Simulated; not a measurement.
Results of a calculation; reference values are marked as such.
Problem. All-electron atom: the actinium ion Ac+ in [Rn] 7s2. Code: a radial shooting solver on a logarithmic mesh with Libxc functionals. Model: scalar-relativistic Kohn-Sham, PW91, spin-polarised, spherical densities, point nucleus. Some entries of the table are withheld. Estimate them.

orbital,occ.,eigenvalue (hartree),<r> (bohr),<r^2> (bohr^2)
1s,2,(1),0.01431,0.0002866
2s,2,-727.0715,0.06016,(2)
2p,6,-610.3015,0.05562,0.003791
3s,2,-181.5055,0.1552,0.02758
3p,6,-148.8219,0.1588,0.02926
3d,10,-119.0920,0.1442,0.02431
4s,2,-45.29633,0.3376,0.1286
4p,6,-34.61171,0.3625,0.1492
4d,10,-23.39168,0.3773,0.1639
4f,14,-11.32054,0.3787,0.1688
5s,2,-9.92364,0.7138,0.5694
5p,6,-6.70091,0.8046,0.7265
5d,10,-3.20908,(3),1.049
6s,2,-1.75435,1.594,2.838
6p,6,-0.99496,1.956,4.300
7s,2,-0.34252,3.927,17.21

Solution. 
(1) 1s eigenvalue (hartree): -3937.310
(2) 2s <r^2> (bohr^2): 0.004303
(3) 5d <r> (bohr): 0.9606

The run behind this took 0.37 s on one thread (processor not recorded).
